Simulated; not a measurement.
Results of a calculation; reference values are marked as such.
Po56+, 28 electrons, occupied as [Ar] 3d10. Level of theory: scalar-relativistic Kohn-Sham, r2SCAN, spin-polarised, spherical densities, finite nucleus; meta-GGA in the generalised Kohn-Sham scheme; Fermi nuclear charge, rms radius 5.5628 fm (a radial shooting solver on a logarithmic mesh with Libxc functionals).

Unscreened Slater integrals over Kohn-Sham orbitals (eV). They are taken over the spin-up orbitals. Empty in this configuration: 4s.

| integral | value |
|---|---|
| F0(3d,3d) | 164.19 |
| F2(3d,3d) | 84.338 |
| F4(3d,3d) | 54.426 |
| F0(3d,3p) | 153.34 |
| F2(3d,3p) | 73.787 |
| G1(3d,3p) | 79.907 |
| G3(3d,3p) | 53.122 |
| F0(3d,3s) | 153.92 |
| G2(3d,3s) | 63.647 |
| F0(3d,2p) | 209.05 |
| F2(3d,2p) | 61.515 |
| G1(3d,2p) | 57.060 |
| G3(3d,2p) | 32.798 |
| F0(3d,4s) | 94.052 |
| G2(3d,4s) | 9.2739 |
| F0(3p,3p) | 147.10 |
| F2(3p,3p) | 73.549 |
| F0(3p,3s) | 147.34 |
| G1(3p,3s) | 96.295 |
| F0(3p,2p) | 195.74 |
| F2(3p,2p) | 48.764 |
| G0(3p,2p) | 19.627 |
| G2(3p,2p) | 21.528 |
| F0(3p,4s) | 92.332 |
| G1(3p,4s) | 9.6718 |
| F0(3s,3s) | 147.89 |
| F0(3s,2p) | 193.77 |
| G1(3s,2p) | 19.731 |
| F0(3s,4s) | 92.420 |
| G0(3s,4s) | 7.4060 |
| F0(2p,2p) | 417.14 |
| F2(2p,2p) | 196.32 |
| F0(2p,4s) | 106.32 |
| G1(2p,4s) | 5.7725 |
| F0(4s,4s) | 75.278 |

Run time: the calculation behind this took 0.14 s on one thread (processor not recorded).
